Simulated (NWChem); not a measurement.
```tsv
	SMILES	formula	geometry optimised at
A	CC(=O)C1CC1	C5H8O	PBE0/def2-SVP
B	C1COCOC1	C4H8O2	PBE0/def2-SVP
C	Clc1ccccc1	C6H5Cl	PBE0/def2-SVP
D	BN=C=O	CH2BNO	PBE0/def2-SVP
```

Task: Rank by dipole moment, lowest first, as NWChem gives it at B3LYP/def2-TZVP. Flexible species stand in one conformer each, which need not be the lowest.

Result: D (1.08 D), C (1.64 D), B (1.93 D), A (2.88 D)
